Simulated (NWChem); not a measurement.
Species: C2H4FNOSi; SMILES CC1=N[Si@H](F)O1

```xyz
10

C     -0.0926    -2.4839     0.3224
C      0.0802    -1.0340     0.0735
N      1.1645    -0.3337     0.0496
Si     0.0842     0.9724    -0.3961
F     -0.1239     2.1825     0.6401
O     -1.0651    -0.3003    -0.1818
H     -0.5868    -2.9488    -0.5440
H      0.8796    -2.9543     0.5054
H     -0.7566    -2.6280     1.1881
H      0.1202     1.5553    -1.7507
```
Atoms are numbered in this order, from 1.

Results from NWChem. All runs use the structure optimised with PBE0/def2-SVP. Vzz is the largest principal value of the second derivative of the potential at the nucleus (NWChem prints the opposite sign); η is the asymmetry. Non-relativistic.

```tsv
level	Vzz N3 (a.u.)	η N3	Vzz O6 (a.u.)	η O6
CAM-B3LYP/def2-SVP	-0.628	0.28	1.228	0.47
PBE0/def2-SVP	…	0.26	…	0.48
PBE0/cc-pVTZ	-0.624	0.39	1.218	0.44
```

Problem. Fill in the missing entries.

Solution. 
- PBE0/def2-SVP, Vzz N3 (a.u.): -0.598
- PBE0/def2-SVP, Vzz O6 (a.u.): 1.205
